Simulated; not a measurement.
Reactions of `F[CH](F)[AlH2]`.

Program: an electronic-structure code. Geometries: PBE0-D4/def2-TZVP. ΔE: electronic, gas phase. CBS: MP2 limit from def2 TZ/QZ plus the TZ coupled-cluster correction, frozen cores. This one scheme is used for every species. Double bonds are as drawn, so ΔE can hold a change between cis and trans. DFT in def2-TZVPP. B3LYP here is the variant with VWN-RPA as its local correlation; programs differ in this. For Br, Se outer-core shells are correlated without core-valence functions, which leaves a few kJ/mol of doubt a bond. Scalar relativity is left out up to krypton. Each species was taken in one conformer, which may not be the lowest. Close contacts that the SMILES don't draw, and that count in the energies: Al···F 1.96 Å in `F[CH](F)[AlH2]`; Al···F 2.08 Å in `C=C(F)[SiH2][O][AlH2]`.

| reaction | B3LYP-D4 (kcal/mol) | CCSD/CBS(def2) (kcal/mol) | MP2/CBS(def2) (kcal/mol) | B2PLYP (kcal/mol) |
| --- | --- | --- | --- | --- |
| `F[CH](F)[AlH2]` + H₂ → `[AlH3]` + `FCF` | -11.6 | -13.5 | -11.0 | -12.6 |
| `F[CH](F)[AlH2]` + `N=C(N)O` → `N=C(O)[NH][AlH2]` + `FCF` | -33.8 | -35.3 | -35.5 | -34.2 |
| `F[CH](F)[AlH2]` + `C=CF` → `F/C=C/C(F)F` + `[AlH3]` | -1.1 | -2.0 | -1.2 | -1.1 |
| `F[CH](F)[AlH2]` + `C=C(F)[SiH2]O` → `C=C(F)[SiH2][O][AlH2]` + `FCF` | -51.2 | -53.3 | -53.5 | -51.7 |
| `F[CH](F)[AlH2]` + `CC` → `CC[CH](F)[AlH2]` + H–F | -3.7 | -7.5 | -9.2 | -3.4 |
| `F[CH](F)[AlH2]` + `F/C(Br)=C\[SiH3]` → `F/[C]([AlH2])=C\[SiH3]` + `FC(F)Br` | -10.0 | -10.3 | -9.0 | -9.6 |
| `F[CH](F)[AlH2]` + `[SiH3][SeH]` → `[AlH2][Se][SiH3]` + `FCF` | -38.6 | -41.0 | -42.3 | -39.1 |

Problem. Give the CCSD(T)/CBS values in the same order. (An estimate is asked.)

Solution. The program gave: -11.4, -34.4, -1.0, -52.4, -7.1, -9.5, -40.1 kcal/mol.

Largest T1 diagnostic: 0.014, for `N=C(O)[NH][AlH2]`.

Wall times of runs on species here (2 to 13 atoms): PBE0-D4/def2-TZVPP single point (18 runs), 0.05 to 4.7 s each; B3LYP-D4/def2-TZVPP single point (18 runs), 0.1 to 8 s each; PBE0-D4/def2-TZVP relaxation (18 runs), 0.15 to 77 s each; PBE0-D4/def2-TZVP vibrational analysis (13 runs), 0.15 s to 2.6 min each; CCSD(T)/def2-TZVPP single point (18 runs), 0.1 s to 6.3 min each. They ran on 2 to 4 threads of various AMD EPYC, Arm Neoverse and Intel Xeon processors (where recorded). Some hosts were shared, so the times are rough. The program was a development build.
